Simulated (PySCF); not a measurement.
Intended: hexanethiol (C₆H₁₄S), singlet, geometry from GFN2-xTB, CCSD/STO-3G run with PySCF.

PySCF was given this input:
```python
from pyscf import gto, scf, cc

mol = gto.M(
    atom='''
C    -4.27231411    0.31146578   -0.49971612
C    -2.87333417    0.82335084   -0.81956104
C    -1.79526299    0.00609202   -0.11170355
C    -0.39047006    0.51335646   -0.42756318
C    -0.39047006    0.51335646   -0.42756318
C     0.68205977   -0.30864411    0.28369885
C     2.07610922    0.20295892   -0.03621755
S     3.32341482   -0.81950689    0.84333532
H    -4.38037944   -0.72442039   -0.81380716
H    -5.02454415    0.90601275   -1.01276596
H    -4.46278088    0.36541094    0.56995850
H    -2.70863832    0.77961234   -1.89867809
H    -2.79103017    1.86931681   -0.51507351
H    -1.87781643   -1.03982318   -0.41606167
H    -1.96019477    0.04970257    0.96731599
H    -0.22370169    0.46937227   -1.50673448
H    -0.30612076    1.55943677   -0.12267275
H     0.60624953   -1.35514463   -0.02030705
H     0.52383376   -0.26512387    1.36369914
H     2.19990703    1.23440026    0.29484733
H     2.28322793    0.13240834   -1.10435871
H     4.38662521   -0.16053018    0.38764877
''',
    basis='sto-3g',
    charge=0,
    spin=0,
    verbose=4,
)

mf = scf.RHF(mol)
mf.kernel()

mycc = cc.CCSD(mf)
mycc.kernel()
print('E(CCSD) = %.10f' % mycc.e_tot)
```

Output, abridged:

```
[INPUT] verbose = 4
[INPUT] num. atoms = 22
[INPUT] num. electrons = 72
[INPUT] charge = 0
[INPUT] spin (= nelec alpha-beta = 2S) = 0
[INPUT] symmetry False subgroup None
[INPUT] Mole.unit = angstrom
[INPUT] Symbol           X                Y                Z      unit          X                Y                Z       unit  Magmom
[INPUT]  1 C     -4.272314110000   0.311465780000  -0.499716120000 AA   -8.073503586015   0.588585021374  -0.944326606830 Bohr   0.0
[INPUT]  2 C     -2.873334170000   0.823350840000  -0.819561040000 AA   -5.429814645654   1.555907592031  -1.548745907964 Bohr   0.0
[INPUT]  3 C     -1.795262990000   0.006092020000  -0.111703550000 AA   -3.392555372668   0.011512249345  -0.211089116642 Bohr   0.0
[INPUT]  4 C     -0.390470060000   0.513356460000  -0.427563180000 AA   -0.737881473242   0.970103113676  -0.807977311148 Bohr   0.0
[INPUT]  5 C     -0.390470060000   0.513356460000  -0.427563180000 AA   -0.737881473242   0.970103113676  -0.807977311148 Bohr   0.0
[INPUT]  6 C      0.682059770000  -0.308644110000   0.283698850000 AA    1.288906165884  -0.583252837860   0.536113128354 Bohr   0.0
[INPUT]  7 C      2.076109220000   0.202958920000  -0.036217550000 AA    3.923277830484   0.383536773338  -0.068441250403 Bohr   0.0
[INPUT]  8 S      3.323414820000  -0.819506890000   0.843335320000 AA    6.280343808121  -1.548643579294   1.593672785972 Bohr   0.0
[INPUT]  9 H     -4.380379440000  -0.724420390000  -0.813807160000 AA   -8.277717463276  -1.368956136151  -1.537872650610 Bohr   0.0
[INPUT] 10 H     -5.024544150000   0.906012750000  -1.012765960000 AA   -9.495012344286   1.712115962864  -1.913850292682 Bohr   0.0
[INPUT] 11 H     -4.462780880000   0.365410940000   0.569958500000 AA   -8.433433617145   0.690526599520   1.077065467368 Bohr   0.0
[INPUT] 12 H     -2.708638320000   0.779612340000  -1.898678090000 AA   -5.118584595302   1.473253805931  -3.587981588812 Bohr   0.0
[INPUT] 13 H     -2.791030170000   1.869316810000  -0.515073510000 AA   -5.274282626698   3.532496810946  -0.973347867918 Bohr   0.0
[INPUT] 14 H     -1.877816430000  -1.039823180000  -0.416061670000 AA   -3.548558764908  -1.964981028174  -0.786242607229 Bohr   0.0
[INPUT] 15 H     -1.960194770000   0.049702570000   0.967315990000 AA   -3.704231266105   0.093924244987   1.827962297013 Bohr   0.0
[INPUT] 16 H     -0.223701690000   0.469372270000  -1.506734480000 AA   -0.422734927702   0.886985040765  -2.847315509639 Bohr   0.0
[INPUT] 17 H     -0.306120760000   1.559436770000  -0.122672750000 AA   -0.578484397444   2.946908403876  -0.231817900447 Bohr   0.0
[INPUT] 18 H      0.606249530000  -1.355144630000  -0.020307050000 AA    1.145645574846  -2.560852209875  -0.038374762898 Bohr   0.0
[INPUT] 19 H      0.523833760000  -0.265123870000   1.363699140000 AA    0.989902341201  -0.501011503385   2.577017890905 Bohr   0.0
[INPUT] 20 H      2.199907030000   1.234400260000   0.294847330000 AA    4.157221786205   2.332678419492   0.557180702259 Bohr   0.0
[INPUT] 21 H      2.283227930000   0.132408340000  -1.104358710000 AA    4.314675467658   0.250215499208  -2.086935505178 Bohr   0.0
[INPUT] 22 H      4.386625210000  -0.160530180000   0.387648770000 AA    8.289520258013  -0.303358074927   0.732550007825 Bohr   0.0

WARN: Atoms [3 4] have the same coordinates

WARN: Atoms [4 3] have the same coordinates

Traceback (most recent call last):
  File "input.py", line 3, in <module>
  File "site-packages/pyscf/gto/mole.py", line 119, in M
  File "site-packages/pyscf/gto/mole.py", line 2624, in build
  File "site-packages/pyscf/gto/mole.py", line 2854, in dump_input
  File "site-packages/pyscf/gto/mole.py", line 2440, in enuc
  File "site-packages/pyscf/gto/mole.py", line 1545, in classical_coulomb_energy
RuntimeError: Ill geometry
```

Question: What went wrong, and how is it mended?

Answer: The line of atom 4 was pasted twice. The program stops before any SCF cycle: `RuntimeError: Ill geometry`. Mend: delete the second copy.
```diff
     atom='''
-C    -4.27231411    0.31146578   -0.49971612
-C    -2.87333417    0.82335084   -0.81956104
-C    -1.79526299    0.00609202   -0.11170355
-C    -0.39047006    0.51335646   -0.42756318
-C    -0.39047006    0.51335646   -0.42756318
-C     0.68205977   -0.30864411    0.28369885
-C     2.07610922    0.20295892   -0.03621755
-S     3.32341482   -0.81950689    0.84333532
-H    -4.38037944   -0.72442039   -0.81380716
-H    -5.02454415    0.90601275   -1.01276596
-H    -4.46278088    0.36541094    0.56995850
-H    -2.70863832    0.77961234   -1.89867809
-H    -2.79103017    1.86931681   -0.51507351
-H    -1.87781643   -1.03982318   -0.41606167
-H    -1.96019477    0.04970257    0.96731599
-H    -0.22370169    0.46937227   -1.50673448
-H    -0.30612076    1.55943677   -0.12267275
-H     0.60624953   -1.35514463   -0.02030705
-H     0.52383376   -0.26512387    1.36369914
-H     2.19990703    1.23440026    0.29484733
-H     2.28322793    0.13240834   -1.10435871
-H     4.38662521   -0.16053018    0.38764877
+C    -4.272314    0.311466   -0.499716
+C    -2.873334    0.823351   -0.819561
+C    -1.795263    0.006092   -0.111704
+C    -0.390470    0.513356   -0.427563
+C     0.682060   -0.308644    0.283699
+C     2.076109    0.202959   -0.036218
+S     3.323415   -0.819507    0.843335
+H    -4.380379   -0.724420   -0.813807
+H    -5.024544    0.906013   -1.012766
+H    -4.462781    0.365411    0.569959
+H    -2.708638    0.779612   -1.898678
+H    -2.791030    1.869317   -0.515074
+H    -1.877816   -1.039823   -0.416062
+H    -1.960195    0.049703    0.967316
+H    -0.223702    0.469372   -1.506734
+H    -0.306121    1.559437   -0.122673
+H     0.606250   -1.355145   -0.020307
+H     0.523834   -0.265124    1.363699
+H     2.199907    1.234400    0.294847
+H     2.283228    0.132408   -1.104359
+H     4.386625   -0.160530    0.387649
 ''',
```
The mended run converges to -626.23976 Eh.
